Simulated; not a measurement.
Correlation energies from several functionals, in hartree. Species: Tl2+ [Xe] 4f14 5d10 6s1; Be3+ 1s1; Mn2+ [Ar] 3d5. Calculated with a radial shooting solver on a logarithmic mesh with Libxc functionals: non-relativistic Kohn-Sham, r2SCAN, spin-polarised, spherical densities, point nucleus; meta-GGA in the generalised Kohn-Sham scheme. Every spin shell is full or empty, so the densities are truly spherical. Functionals are evaluated on that one density, not self-consistently.

| functional | Tl2+ | Be3+ | Mn2+ |
|---|---|---|---|
| PW92 | -8.3468 | -0.037748 | -1.9773 |
| VWN5 | -8.3810 | -0.037680 | -1.9874 |
| PZ | -8.3531 | -0.037908 | -1.9658 |
| Wigner | -4.2784 | 0 | -1.1265 |
| Chachiyo | -8.2566 | -0.037349 | -1.9389 |
| PBE | -4.9184 | -0.0062306 | -1.0075 |
| PBEsol | -5.4992 | -0.0087007 | -1.1591 |
| LYP | -4.3361 | 0 | -1.0337 |
| P86 | -5.5187 | 0.0047164 | -1.1383 |
| AM05 | -7.8709 | -0.032962 | -1.8149 |
| OP (B88) | -4.2585 | 0 | -0.99865 |
| SCAN | -4.9371 | 0 | -1.0018 |
| r2SCAN | -4.9508 | 0 | -1.0084 |
| B95 | -6.1055 | 0 | -1.1928 |
| Tao-Mo | -4.8098 | 0 | -0.95000 |

Cost: 3 timed runs behind this took 0.06 to 0.32 s of wall time each, on one thread (processor not recorded).
